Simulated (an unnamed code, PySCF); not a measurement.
Torsion C1–C2–B3–Cl4 in C2H4BCl (SMILES C=CBCl); at each angle all else is relaxed with GFN2-xTB, and the levels are single points there.
Geometry at 180° (charge 0, multiplicity 1):
```xyz
8

C     -1.17839     0.08121    -0.14489
C     -0.12887    -0.37880     0.53751
B      1.33405     0.02440     0.23091
Cl     2.59453    -0.62261     1.16456
H     -1.05431     0.77307    -0.96265
H     -2.19320    -0.20878     0.07992
H     -0.32708    -1.07214     1.34819
H      1.60522     0.76975    -0.63410
```

```tsv
level	energy at 270° less that at 180° (kJ/mol)	minus MP2/CBS(cc-pV(T+d)Z, cc-pV(Q+d)Z) + ΔCCSD(T)/cc-pV(T+d)Z	cost
BLYP-D4/def2-TZVPP	29.0	1.0	×1
r2SCAN-D3(BJ)/def2-TZVPP	29.5	1.6	×2
B3LYP/3-21G	34.7	6.7	-
B3LYP/6-31G*	32.6	4.6	-
B3LYP/6-311+G**	30.0	2.0	-
B3LYP/def2-TZVPP	29.2	1.2	×1
B3LYP-D3(BJ)/def2-TZVPP	29.1	1.1	×1
PBE0-D3(BJ)/def2-TZVPP	28.3	0.4	×1
wB97X-V/def2-TZVPP	26.9	-1.1	×3
MP2/6-31G*	30.7	2.7	-
MP2/CBS(cc-pV(T+d)Z, cc-pV(Q+d)Z)	29.3	1.3	-
CCSD/cc-pV(T+d)Z	27.5	-0.5	-
CCSD(T)/cc-pV(D+d)Z	29.9	1.9	×3
MP2/CBS(cc-pV(T+d)Z, cc-pV(Q+d)Z) + ΔCCSD(T)/cc-pV(T+d)Z	28.0	0.0	×20
```

 The comparison column counts from a level with limits of its own.

The rows run from 26.9 (wB97X-V/def2-TZVPP) to 34.7 kJ/mol (B3LYP/3-21G). The dispersion term adds -0.1 in B3LYP-D3(BJ).

On the grid 0° to 330°, 270° is the highest and 180° the lowest point at MP2/CBS(cc-pV(T+d)Z, cc-pV(Q+d)Z) + ΔCCSD(T)/cc-pV(T+d)Z.

Correlated levels freeze the cores. CBS(a, b) extrapolates the correlation energy as X⁻³ and adds the Hartree–Fock energy of set b. Rows in 3-21G, 6-311+G**, 6-31G* carry no dispersion term and start afresh at each structure (6-31G* with six Cartesian d functions). MP2/6-31G* freezes PySCF's default core.

Programs: unnamed code (Gaussian basis) for Hartree–Fock, density functionals and correlated methods; PySCF for 3-21G rows, 6-311+G** rows, 6-31G* rows, the dispersion terms.

Costs are rough ratios of core time to PBE/def2-TZVPP (about 3 s over the structures, on one shared machine); a dash marks a level with no comparable run of its own.

The unnamed code is a quantum-chemistry and plane-wave program.
